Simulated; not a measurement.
Reactions of CH9BGeSi (`[BH2][GeH2][SiH2]C`).

Calculated with an electronic-structure code (gas phase, PBE0-D4/def2-TZVP geometries, no zero-point term in ΔE). CBS: MP2 limit from def2 TZ/QZ plus the TZ coupled-cluster correction, frozen cores. This one scheme is used for every species. Functionals use def2-TZVPP. Triplets are unrestricted, without spin–orbit coupling. For Ge, Se outer-core shells are correlated without core-valence functions, which leaves a few kJ/mol of doubt a bond. Scalar relativity is left out up to krypton. Each species was taken in one conformer, which may not be the lowest. Close contacts that the SMILES don't draw, and that count in the energies: O···B 1.68 Å in `BC(O)CO`.

| reaction | CCSD(T)/CBS(def2) (kJ/mol) |
| --- | --- |
| `[BH2][GeH2][SiH2]C` + H₂O → `C[SiH2][GeH2][OH]` + BH₃ | ? |
| `[BH2][GeH2][SiH2]C` + H–F → `[BH2][GeH2][F]` + `C[SiH3]` | -25 |
| `[BH2][GeH2][SiH2]C` → `[BH2][GeH2][CH3]` + `[SiH2]` | 274 |
| `[BH2][GeH2][SiH2]C` + `[NH2][AlH][SeH]` → `B[NH][AlH][SeH]` + `C[SiH2][GeH3]` | -132 |
| `[BH2][GeH2][SiH2]C` + H₂O → `[BH2][GeH2][OH]` + `C[SiH3]` | ? |
| `[BH2][GeH2][SiH2]C` + `OCC(O)O` → `C[SiH2][GeH2][OH]` + `BC(O)CO` | -53 |
| `[BH2][GeH2][SiH2]C` → `[BH2][GeH2][SiH3]` + `[CH2]` (triplet) | 475 |
| `[BH2][GeH2][SiH2]C` → `B[SiH2]C` + `[GeH2]` | 210 |
| `[BH2][GeH2][SiH2]C` + `C#CC(=O)O` → `C#CC(=O)OC` + `[BH2][GeH2][SiH3]` | 80 |
| `[BH2][GeH2][SiH2]C` + `OC[SiH2]Cl` → `BOC[SiH2]Cl` + `C[SiH2][GeH3]` | ? |

**Question.** Fill in the missing values. (Best estimate.)

**Answer.** The calculation gave: `[BH2][GeH2][SiH2]C` + H₂O → `C[SiH2][GeH2][OH]` + BH₃: -8.3 kJ/mol; `[BH2][GeH2][SiH2]C` + H₂O → `[BH2][GeH2][OH]` + `C[SiH3]`: +8.5 kJ/mol; `[BH2][GeH2][SiH2]C` + `OC[SiH2]Cl` → `BOC[SiH2]Cl` + `C[SiH2][GeH3]`: -151.0 kJ/mol.

Largest T1 diagnostic: 0.016, for `C#CC(=O)O`.

Wall-clock times of runs on species here (2 to 13 atoms): PBE0-D4/def2-TZVPP single point (23 runs), 0.15 to 11 s each; PBE0-D4/def2-TZVP relaxation (23 runs), 0.76 s to 4 min each; CCSD(T)/def2-TZVPP single point (23 runs), 0.25 s to 5.1 min each; PBE0-D4/def2-TZVP vibrational analysis (21 runs), 0.8 s to 5.6 min each. They ran on 2 to 4 threads of various AMD EPYC, Arm Neoverse and Intel Xeon processors (where recorded). Some hosts were shared, and the program was a development build.
